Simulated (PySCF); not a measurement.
Dipole response of Bh⁶⁷⁺ (bohrium, charge +67)

[Kr] 4d4, high-spin 5D determinant. Calculation: PySCF 2.14, in an even-tempered Gaussian basis (17 s from 12 bohr⁻², ratio 2.5; 14 p from 15 bohr⁻², ratio 2.5; 8 d from 15 bohr⁻², ratio 2.5; 4 f from 64 bohr⁻², ratio 2.7; 3 g from 97 bohr⁻², ratio 2.7); scalar relativity by spin-free X2C-1e. Coupled (time-dependent) response in atomic units; α is the mean over directions.

| method | mean α (bohr³) | α xx, yy, zz | C₆ (like pair) | S(−4) |
| --- | --- | --- | --- | --- |
| UHF | 0.005520 | 0.005765, 0.005765, 0.005028 | 0.0007195 | 8.740e-06 |

S(−4) is the Cauchy moment in α(ω) = α(0) + S(−4) ω² + …

Spin-orbit coupling is absent.

α(iu) at UHF:

| u (hartree) | α(iu) (bohr³) |
| --- | --- |
| 0 | 0.005519 |
| 3.00 | 0.005442 |
| 6.00 | 0.005226 |
| 12.0 | 0.004541 |
| 18.0 | 0.003790 |
| 24.0 | 0.003146 |
| 30.0 | 0.002640 |
| 45.0 | 0.001831 |
| 60.0 | 0.001385 |
| 90.0 | 0.0009223 |
| 150 | 0.0005377 |

A single London oscillator, α(iu) = α/(1 + u²/ω²), gives C₆ = (3/4) ω α². Matching the computed C₆ needs ω = 4 × 0.0007195 / (3 × 0.005520²) = 31.5 hartree.

For an ion, C₆ is the dispersion term alone; charge-induced terms of lower order in 1/R come first.

The components differ because the open shell of this determinant is not spherical; for a pure term their mean is the scalar polarisability.

Spin-orbit coupling is strong in this species (close to jj coupling), so the high-spin LS determinant is a model state, not a physical level.
